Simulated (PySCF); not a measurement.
C3H8O2, triplet, at the geometry of the source list (a higher spin typed on purpose: for a closed-shell molecule this is an excited state).

Here is a job for PySCF.
```python
from pyscf import gto, scf, dft

mol = gto.M(
    atom='''
C     1.49740000    0.21070000    0.26420000
C     0.09340000    0.38200000   -0.30340000
O    -0.62200000    1.41610000    0.34790000
C    -0.71930000   -0.91880000   -0.22110000
O    -2.00020000   -0.74760000   -0.76880000
H     2.03680000    1.15230000    0.20750000
H     1.44840000   -0.10470000    1.30570000
H     2.04010000   -0.54110000   -0.30040000
H     0.14120000    0.70250000   -1.34960000
H    -0.59560000    1.25210000    1.29830000
H    -0.23270000   -1.71600000   -0.78560000
H    -0.79530000   -1.23070000    0.83530000
H    -2.29210000    0.14330000   -0.52990000
''',
    basis='def2-svp',
    spin=2,
    verbose=4,
)

mf = dft.UKS(mol)
mf.xc = 'b3lyp'
mf.kernel()
```

Question: Give the <S^2> at the level B3LYP/def2-SVP (PySCF).

Answer: 2.005

Question: What is the computed nuclear repulsion energy (B3LYP/def2-SVP)?

Answer: 195.3162 Eh

Question: Predict the Mulliken (on the basis functions themselves) charges in atom order from B3LYP/def2-SVP.

Answer: C1 0.11, C2 0.05, O3 0.00, C4 0.30, O5 -0.15, H6 0.03, H7 -0.01, H8 -0.02, H9 0.01, H10 -0.30, H11 -0.03, H12 -0.04, H13 0.06

These values belong to the state on which the SCF converged, which isn't shown to be the lowest. The excited electron of a saturated alcohol goes into a diffuse, Rydberg-like orbital, and def2-SVP has no diffuse functions for it. The negative charge on H10 therefore reflects this small basis and shouldn't be read as chemistry.

Question: Roughly what does it cost on one core?

Answer: around 25 core-seconds (rough).
